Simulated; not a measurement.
Reactions of BGaH₅NO, SMILES `OB[NH][GaH2]`.

Isolated molecules relaxed with PBE0-D4/def2-TZVP; ΔE leaves out vibrations. CCSD(T)/CBS adds triple-zeta CCSD(T) − MP2 to the extrapolated MP2 energy (def2 sets, frozen cores). This one scheme is used for every species. DFT in def2-TZVPP. For Ga, Ge, Se outer-core shells are correlated without core-valence functions, which leaves a few kJ/mol of doubt a bond. Scalar relativity is left out up to krypton. One conformer a species, not always the lowest. Close contacts that the SMILES don't draw, and that count in the energies: Ga···O 2.21 Å in `OB[NH][GaH2]`.

```json
{"reaction": "`OB[NH][GaH2]` + CH₃NH₂ → `NCBO` + `[NH2][GaH2]`", "r2SCAN-D4 (kJ/mol)": "84", "PBE0-D4 (kJ/mol)": "81", "HF/CBS(def2) (kJ/mol)": "98", "CCSD(T)/CBS(def2) (kJ/mol)": "84"}
{"reaction": "`OB[NH][GaH2]` + `PP` → `P[PH][GaH2]` + `NBO`", "r2SCAN-D4 (kJ/mol)": "-21", "PBE0-D4 (kJ/mol)": "-26", "HF/CBS(def2) (kJ/mol)": "9", "CCSD(T)/CBS(def2) (kJ/mol)": "-13"}
{"reaction": "`OB[NH][GaH2]` + `[SiH3]N[SiH3]` → `[SiH3][N]([SiH3])[GaH2]` + `NBO`", "r2SCAN-D4 (kJ/mol)": "-26", "PBE0-D4 (kJ/mol)": "-29", "HF/CBS(def2) (kJ/mol)": "-20", "CCSD(T)/CBS(def2) (kJ/mol)": "-28"}
{"reaction": "`OB[NH][GaH2]` + `C=N` → `C=[N][GaH2]` + `NBO`", "r2SCAN-D4 (kJ/mol)": "2", "PBE0-D4 (kJ/mol)": "3", "HF/CBS(def2) (kJ/mol)": "5", "CCSD(T)/CBS(def2) (kJ/mol)": "12"}
{"reaction": "`OB[NH][GaH2]` + `C[SeH]` → `C[Se][GaH2]` + `NBO`", "r2SCAN-D4 (kJ/mol)": "-80", "PBE0-D4 (kJ/mol)": "-85", "HF/CBS(def2) (kJ/mol)": "-79", "CCSD(T)/CBS(def2) (kJ/mol)": "-76"}
{"reaction": "`OB[NH][GaH2]` + `NCS` → `OBNCS` + `[NH2][GaH2]`", "r2SCAN-D4 (kJ/mol)": "-25", "PBE0-D4 (kJ/mol)": "-25", "HF/CBS(def2) (kJ/mol)": "-14", "CCSD(T)/CBS(def2) (kJ/mol)": "-22"}
{"reaction": "`OB[NH][GaH2]` + `O[SiH2]F` → `OB[SiH](O)F` + `[NH2][GaH2]`", "r2SCAN-D4 (kJ/mol)": "134", "PBE0-D4 (kJ/mol)": "126", "HF/CBS(def2) (kJ/mol)": "140", "CCSD(T)/CBS(def2) (kJ/mol)": "131"}
{"reaction": "`OB[NH][GaH2]` + CH₄ → `CBO` + `[NH2][GaH2]`", "r2SCAN-D4 (kJ/mol)": "99", "PBE0-D4 (kJ/mol)": "96", "HF/CBS(def2) (kJ/mol)": "97", "CCSD(T)/CBS(def2) (kJ/mol)": "97"}
{"reaction": "`OB[NH][GaH2]` + `C[S][GeH3]` → `B[NH][GaH2]` + `C[S][GeH2][OH]`", "r2SCAN-D4 (kJ/mol)": "88", "PBE0-D4 (kJ/mol)": "87", "HF/CBS(def2) (kJ/mol)": "78", "CCSD(T)/CBS(def2) (kJ/mol)": "82"}
{"reaction": "`OB[NH][GaH2]` + CH₃NH₂ → `CNBO` + `[NH2][GaH2]`", "r2SCAN-D4 (kJ/mol)": "-25", "PBE0-D4 (kJ/mol)": "-25", "HF/CBS(def2) (kJ/mol)": "-24", "CCSD(T)/CBS(def2) (kJ/mol)": "-23"}
```

Largest T1 diagnostic: 0.017, for `C=[N][GaH2]`.

Wall-clock times of runs on species here (5 to 12 atoms): PBE0-D4/def2-TZVPP single point (23 runs), 0.25 to 5.5 s each on 2 to 4 threads; r2SCAN-D4/def2-TZVPP single point (23 runs), 0.6 to 8.5 s each on 2 to 4 threads; PBE0-D4/def2-TZVP relaxation (23 runs), 0.85 s to 5.6 min each on 2 to 4 threads; CCSD(T)/def2-TZVPP single point (23 runs), 0.55 s to 4.3 min each on 2 to 4 threads, plus one NVIDIA H100 GPU for 2 of the runs; PBE0-D4/def2-TZVP vibrational analysis (20 runs), 1.7 s to 2.8 min each on 2 to 4 threads. They ran on various AMD EPYC, Arm Neoverse and Intel Xeon processors (where recorded). Some hosts and some GPUs were shared, so the times are rough. The program was a development build.
